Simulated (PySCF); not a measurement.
CH2N, charge -1, singlet, at a GFN2-xTB geometry (a state made from the parent by changing its charge) (in this run its highest filled SCF level lies above zero, so its values depend strongly on the basis, on diffuse functions most of all). Base run: DF-B3LYP/def2-TZVPD (PySCF).

The PySCF input:
```python
from pyscf import gto, scf, dft
import numpy

mol = gto.Mole()
mol.atom = '''
    C    -0.451837    0.100928    0.017908
    N     0.720655   -0.160975   -0.028562
    H    -1.371375   -0.663514    0.092510
    H    -0.962186    1.184769   -0.000023
'''
mol.basis = 'def2-tzvpd'
mol.charge = -1
mol.spin = 0
mol.verbose = 4
mol.build()
print('smallest overlap eigenvalue', numpy.linalg.eigvalsh(mol.intor('int1e_ovlp'))[0])

mf = dft.RKS(mol)
mf.xc = 'b3lyp'
mf = mf.density_fit(auxbasis='def2-universal-jkfit')
mf.kernel()
mf.analyze()
```

Each row names what was changed in the base input. In the remove_linear_dep_ rows, lindep (the trigger that decides whether any removal is applied) was set to the same value as threshold, as in `scf.addons.remove_linear_dep_(mf, threshold=1e-3, lindep=1e-3)`.

| change | ΔE vs base (mEh) | basis functions | orbitals kept | SCF cycles | outcome |
|---|---|---|---|---|---|
| base | 0.000 | 92 | 92 | 10 | converged |
| remove_linear_dep_ threshold = 1e-5 | 0.000 | 92 | 92 | 10 | converged |
| remove_linear_dep_ threshold = 1e-2 | - | 92 | - | 50 | not converged |
| remove_linear_dep_ threshold = 1e-4 | 0.000 | 92 | 92 | 10 | converged |
| remove_linear_dep_ threshold = 1e-6 | 0.000 | 92 | 92 | 10 | converged |
| remove_linear_dep_ threshold = 1e-8 | 0.000 | 92 | 92 | 10 | converged |
| remove_linear_dep_ threshold = 1e-3 | - | 92 | - | 50 | not converged |
| cart = on | -1.121 | 104 | 104 | 10 | converged |
